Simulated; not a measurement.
C2H4N, SMILES `C=C[NH+]` (charge 1, multiplicity 3).

Z-matrix (Å, degrees):
```
C
N 1 1.2682
H 2 1.0171 1 152.44
H 1 1.0966 2 115.44 3 -179.94
C 1 1.4068 4 120.52 2 -180.00
H 5 1.0828 1 118.39 4 0.00
H 5 1.0829 6 120.21 1 -179.99
```
Charge +1, spin multiplicity 3.

Problem. Give the CASSCF energy and the corrected energy for the program with frozen-core SC-NEVPT2@CASSCF(2e,2o)/cc-pVTZ // PBE0-D3(BJ)/def2-TZVP.

Solution. 
```
Item                       Result
-------------------  ------------
CASSCF energy        -132.1931 Ha
corrected energy     -132.6546 Ha
```
